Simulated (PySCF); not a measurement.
F₂GaH₃O₂, neutral, multiplicity 1. Atoms are numbered in the order given.

```xyz
8

Ga     0.1689    -0.0648    -0.1258
F      0.9719     1.4431     0.2956
F      0.9911    -1.5388     0.3324
O     -1.0112    -0.0706    -1.4680
H     -0.9314    -0.8127    -2.0744
O     -1.3297     0.3277     1.2294
H     -2.1031     0.4157     0.6486
H     -1.1402     1.2108     1.5821
```
Charge 0, spin multiplicity 1.

Geometry optimised at PBE0-D3(BJ)/def2-SVP. The structure was generated by enumeration; whether it is a known compound was not checked. One conformer was computed; it need not be the lowest.

All values below come from KT2/pcSseg-1 (PySCF).

GIAO shieldings, no solvent; atoms listed in one row are averaged. δ = σ(ref) − σ: ¹⁹F against CFCl3 (σ = 127.1 ppm); ¹⁷O against H2O (σ = 330.4 ppm); ¹H against TMS (σ = 31.47 ppm), references at their B3LYP-D3(BJ)/def2-TZVP geometries, non-relativistic.

Computed chemical shifts:
```tsv
nucleus	atoms	count	δ (ppm)
¹⁹F	F3	1	-224.8
¹⁹F	F2	1	-228.2
¹⁷O	O6	1	46.9
¹⁷O	O4	1	23.6
¹H	H7	1	3.31
¹H	H8	1	3.15
¹H	H5	1	1.20
```
